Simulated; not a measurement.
Computed with an electronic-structure code on PBE0-D4/def2-TZVP structures; ΔE is electronic, products minus reactants. CCSD(T)/CBS is the MP2 limit (def2-TZVPP, def2-QZVPP) plus CCSD(T) − MP2 in def2-TZVPP, frozen cores. Functionals use def2-TZVPP. B3LYP here is the variant with VWN-RPA as its local correlation; programs differ in this. For Ge outer-core shells are correlated without core-valence functions, which leaves a few kJ/mol of doubt a bond. Scalar relativity is left out up to krypton. One conformer a species, not always the lowest.

Consider the isomerisation: `C[SiH2][GeH2][PH2]` → `[CH3][GeH]([SiH3])[PH2]`.

`C[SiH2][GeH2][PH2]`:

Cartesian coordinates in Å:
```
C -1.275 1.534 -0.285
Si -1.275 -0.327 -0.518
Ge 0.620 -1.302 0.543
P 2.538 -0.336 -0.364
H -1.304 1.793 0.776
H -0.376 1.979 -0.719
H -2.144 1.984 -0.769
H -1.221 -0.667 -1.967
H -2.517 -0.923 0.048
H 0.567 -1.110 2.073
H 0.709 -2.814 0.262
H 3.391 -0.743 0.696
H 2.287 0.933 0.225
```

`[CH3][GeH]([SiH3])[PH2]`:

```xyz
13

C     0.373    0.471    1.908
Ge    0.157   -0.612    0.289
Si   -1.605    0.192   -1.095
P     2.193   -0.606   -0.847
H     1.203    0.090    2.504
H     0.578    1.509    1.643
H    -0.537    0.437    2.508
H    -0.106   -2.081    0.689
H    -1.300    1.588   -1.513
H    -2.916    0.189   -0.387
H    -1.719   -0.654   -2.313
H     1.670   -1.227   -2.014
H     2.010    0.704   -1.371
```

```csv
level,ΔE (kJ/mol),difference from CCSD(T)/CBS
PBE-D4,9.8,2.0
r2SCAN-D4,10.8,3.0
ωB97X-V,9.9,2.1
PBE,10.2,2.4
r2SCAN,11.0,3.2
PBE0,10.8,3.0
B3LYP,9.8,2.0
SCS-MP2/def2-TZVPP,4.7,-3.1
CCSD/def2-TZVPP,6.2,-1.6
CCSD(T)/def2-TZVPP,5.6,-2.2
CCSD(T)/CBS,7.8,0
```

Largest T1 diagnostic among the species: 0.012.

In def2-TZVPP, CCSD(T) changes the Hartree–Fock value by −3.7 kJ/mol (the triples alone add −0.6 kJ/mol) and MP2 changes it by −4.7 kJ/mol.

CCSD(T)/CBS has its own doubt, a few kJ/mol and more with outer-core shells, so smaller differences from it don't rank the levels.

Wall times of runs on species here (13 atoms): PBE-D4/def2-TZVPP single point (2 runs), 3.3 to 11 s each; PBE0-D4/def2-TZVPP single point (2 runs), 4.7 to 17 s each; r2SCAN-D4/def2-TZVPP single point (2 runs), 6.5 to 18 s each; MP2/def2-QZVPP single point (2 runs), 30 s to 2 min each; PBE0-D4/def2-TZVP relaxation (2 runs), 48 s to 2.7 min each; CCSD(T)/def2-TZVPP single point (2 runs), 4.5 to 12 min each. They ran on 4 threads of AMD EPYC or Arm Neoverse V2. The hosts were shared with other jobs. The program was a development build.
